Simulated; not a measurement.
Kinetic energies: the exact non-interacting value of the Kohn-Sham orbitals and orbital-free approximations, as 100 (|E| - |E exact|)/|E exact|, negative where the magnitude is too small. Species: K4+ [Ne] 3s2 3p3; At2+ [Hg] 6p3; Re2+ [Xe] 4f14 5d5. All-electron calculation, non-relativistic Kohn-Sham, r2SCAN, spin-polarised, spherical densities, point nucleus; meta-GGA in the generalised Kohn-Sham scheme. Program: a radial shooting solver on a logarithmic mesh with Libxc functionals. Every spin shell is full or empty, so the densities are truly spherical. Functionals are evaluated on that one density, not self-consistently.

| functional | K4+ | At2+ | Re2+ |
|---|---|---|---|
| exact (hartree) | 594.137 | 21265.7 | 15784.0 |
| Thomas-Fermi | -7.02 | -4.51 | -4.74 |
| TF + vW | +51.32 | +30.19 | +31.48 |
| TF + vW/9 | -0.53 | -0.65 | -0.72 |
| TF + vW/5 | +4.65 | +2.43 | +2.50 |
| LC94 | +0.17 | +0.04 | -0.01 |
| APBEK | +0.29 | +0.07 | +0.02 |
| Perdew 92 | -0.52 | -0.65 | -0.71 |
| Thakkar | -0.09 | -0.78 | -0.78 |
| PG1 | +23.54 | +12.14 | +12.72 |
| DePristo-Kress | +0.09 | -0.18 | -0.22 |

Run times: 3 timed runs behind this took 0.11 to 0.25 s of wall time each, on one thread (processor not recorded).
